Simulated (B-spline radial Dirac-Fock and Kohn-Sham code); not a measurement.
## Electron momentum distribution of Cf: Compton profiles

System: atomic californium, configuration [Rn] 5f9 6d1 7s2 (not the ground configuration).

These are calculated numbers from an atomic code on a B-spline grid; the model is the impulse approximation on Dirac-Fock densities. pz is in atomic units of momentum; subshell profiles are per electron, for a selection of subshells; open shells are spread over both j values by their weights.

```
 pz   J total   J 3d5/2   J 4f7/2   J 5d5/2   J 7s1/2
  0     13.74    0.0233    0.0426     0.130      1.76
0.1     13.30    0.0233    0.0426     0.130      1.54
0.2     12.29    0.0233    0.0426     0.130      1.06
0.3     11.24    0.0233    0.0426     0.130     0.582
0.4     10.47    0.0233    0.0426     0.130     0.270
0.5     9.952    0.0233    0.0426     0.130     0.121
0.6     9.576    0.0233    0.0426     0.130    0.0700
0.8     8.898    0.0233    0.0426     0.130    0.0590
  1     8.187    0.0233    0.0426     0.130    0.0515
1.2     7.510    0.0233    0.0426     0.129    0.0350
1.4     6.933    0.0233    0.0426     0.128    0.0201
1.6     6.468    0.0233    0.0426     0.126    0.0107
1.8     6.094    0.0233    0.0426     0.123   0.00597
  2     5.780    0.0233    0.0425     0.118   0.00411
2.5     5.093    0.0233    0.0425     0.103   0.00357
  3     4.425    0.0233    0.0425    0.0821   0.00302
  4     3.255    0.0233    0.0422    0.0418   0.00104
  5     2.523    0.0233    0.0413    0.0171  0.000422
  7     1.835    0.0231    0.0368   0.00574  0.000322
 10     1.185    0.0220    0.0248   0.00446  6.37e-05
 15    0.5953    0.0175   0.00883  0.000755  3.81e-05
 20    0.3431    0.0115   0.00264  0.000417  9.16e-06
 30    0.1404   0.00355  0.000242  0.000240  4.37e-06
 40   0.06851  0.000953  2.82e-05  7.33e-05  1.78e-06
 60   0.02282  8.09e-05    < 1e-6  6.29e-06    < 1e-6
100  0.005620  1.74e-06    < 1e-6    < 1e-6    < 1e-6
```

J(0) = 13.74. The 7s1/2 subshell gives the largest part, 26 %.

Mean momentum ⟨p⟩ by subshell (a.u.): 1s1/2 127, 2s1/2 44.8, 2p1/2 57.8, 2p3/2 44.5, 3s1/2 21.9, 3p1/2 26.1, 3p3/2 22.1, 3d3/2 26.5, 3d5/2 25.4, 4s1/2 11.8, 4p1/2 13.3, 4p3/2 11.7, 4d3/2 13.2, 4d5/2 12.7, 4f5/2 14.0, 4f7/2 13.8, 5s1/2 6.05, 5p1/2 6.52, 5p3/2 5.74, 5d3/2 5.89, 5d5/2 5.66, 5f5/2 4.63, 5f7/2 4.50, 6s1/2 2.56, 6p1/2 2.59, 6p3/2 2.11, 6d3/2 1.33, 6d5/2 1.24, 7s1/2 0.619.
